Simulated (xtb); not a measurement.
Intended: dimethylamine (C2H7N), singlet, at a GFN2-xTB geometry, GFN2-xTB in xtb.

The xtb input:
```
$ xtb mol.xyz --gfn 2 --chrg 0 --uhf 0 --json

# file mol.xyz
10

C    -0.03569820   -0.19812946    1.20885066
N    -0.01154258    0.58084668   -0.01145657
C    -0.03127914   -0.24555833   -1.20023843
H     0.79495153   -0.91719079    1.28867119
H     0.00160531    0.47631350    2.06242479
H    -0,97233828   -0.75537051    1.24598034
H     0.81745163    1.16872016   -0.02150966
H     0.79960582   -0.96714418   -1.24864846
H     0.00920307    0.39476842   -2.07955436
H    -0.96781698   -0.80389660   -1.21884120
```

Output, abridged:

```
   ID    Z sym.   atoms
    1    6 C      1, 3
    2    7 N      2
    3    1 H      4-10

           -------------------------------------------------
          |                Calculation Setup                |
           -------------------------------------------------

           -------------------------------------------------
          |                 G F N 2 - x T B                 |
           -------------------------------------------------

          ...................................................
          :                      SETUP                      :
          :.................................................:
          :  # basis functions                  19          :
          :  # atomic orbitals                  19          :
          :  # shells                           13          :
          :  # electrons                        20          :
          :  max. iterations                   250          :
          :  Hamiltonian                  GFN2-xTB          :
          :  restarted?                      false          :
          :  GBSA solvation                  false          :
          :  PC potential                    false          :
          :  electronic temp.          300.0000000     K    :
          :  accuracy                    1.0000000          :
          :  -> integral cutoff          0.2500000E+02      :
          :  -> integral neglect         0.1000000E-07      :
          :  -> SCF convergence          0.1000000E-05 Eh   :
          :  -> wf. convergence          0.1000000E-03 e    :
          :  Broyden damping             0.4000000          :
          :  net charge                          0          :
          :  unpaired electrons                  0          :
          ...................................................

 iter      E             dE          RMSdq      gap      omega  full diag
   1    -10.7967651 -0.107968E+02  0.327E+00   10.86       0.0  T
   2    -10.8091397 -0.123746E-01  0.189E+00   10.74       1.0  T
   3    -10.8097861 -0.646434E-03  0.610E-01   10.72       1.0  T
   4    -10.8098493 -0.632331E-04  0.115E-01   10.68       1.0  T
   5    -10.8098572 -0.786967E-05  0.441E-02   10.68       1.0  T
   6    -10.8098578 -0.565291E-06  0.967E-03   10.68       3.3  T
   7    -10.8098578 -0.314345E-07  0.309E-03   10.68      10.2  T
   8    -10.8098578 -0.442453E-08  0.385E-04   10.68      82.2  T
   9    -10.8098578 -0.476295E-10  0.105E-04   10.68     300.3  T

[...]
         :: total energy              -9.934016078455 Eh    ::
[...]
     5   1 H        0.925     0.013     2.845     2.638
     6   1 H        1.612     0.225     0.974     1.540
     7   1 H        0.860     0.110     1.709     2.048
     8   1 H        0.923    -0.005     3.153     2.777
     9   1 H        0.925     0.031     2.576     2.510
    10   1 H        0.924     0.037     2.494     2.470

 Mol. C6AA /au·bohr⁶  :        625.313131
 Mol. C8AA /au·bohr⁸  :      12455.257765
 Mol. α(0) /au        :         37.467535

Wiberg/Mayer (AO) data.
largest (>0.10) Wiberg bond orders for each atom

 ---------------------------------------------------------------------------
     #   Z sym  total        # sym  WBO       # sym  WBO       # sym  WBO
 ---------------------------------------------------------------------------
     1   6 C    3.562 --     2 N    1.018     5 H    0.984     4 H    0.777
                             6 H    0.763
     2   7 N    3.066 --     3 C    1.032     1 C    1.018     7 H    0.966
     3   6 C    3.991 --     2 N    1.032     9 H    0.986    10 H    0.984
                             8 H    0.974
     4   1 H    0.986 --     1 C    0.777     6 H    0.180
     5   1 H    1.000 --     1 C    0.984
     6   1 H    0.949 --     1 C    0.763     4 H    0.180
     7   1 H    0.988 --     2 N    0.966
     8   1 H    1.000 --     3 C    0.974
     9   1 H    0.999 --     3 C    0.986
    10   1 H    0.999 --     3 C    0.984
 ---------------------------------------------------------------------------

Topologies differ in total number of bonds
Writing topology from bond orders to xtbtopo.mol

molecular dipole:
                 x           y           z       tot (Debye)
 q only:        0.295      -0.465       0.156
   full:        0.898      -0.658       0.106       2.842
molecular quadrupole (traceless):
                xx          xy          yy          xz          yz          zz
 q only:       -0.585       0.279       0.105       0.942      -1.508       0.480
  q+dip:       -0.300       0.523       0.053       1.926      -1.552       0.247
   full:       -0.816       0.623       0.095       1.929      -1.572       0.721

           -------------------------------------------------
          | TOTAL ENERGY               -9.934016078455 Eh   |
          | GRADIENT NORM               3.564093926421 Eh/α |
          | HOMO-LUMO GAP              10.682484981744 eV   |
           -------------------------------------------------

normal termination of xtb
```

Find the mistake and give the fix.

A coordinate of atom 6 has a decimal comma. The run ends without an error, but with the wrong result: -9.93402 Eh against -10.75424 Eh for the correct input (514.7 kcal/mol). Signs: gap 10.68 eV in place of 11.21 eV; gradient norm 3.564 Eh/bohr in place of 0.000 Eh/bohr. Mend: use a decimal point.
```diff
-H    -0,97233828   -0.75537051    1.24598034
+H     -0.97233828    -0.75537051     1.24598034
```
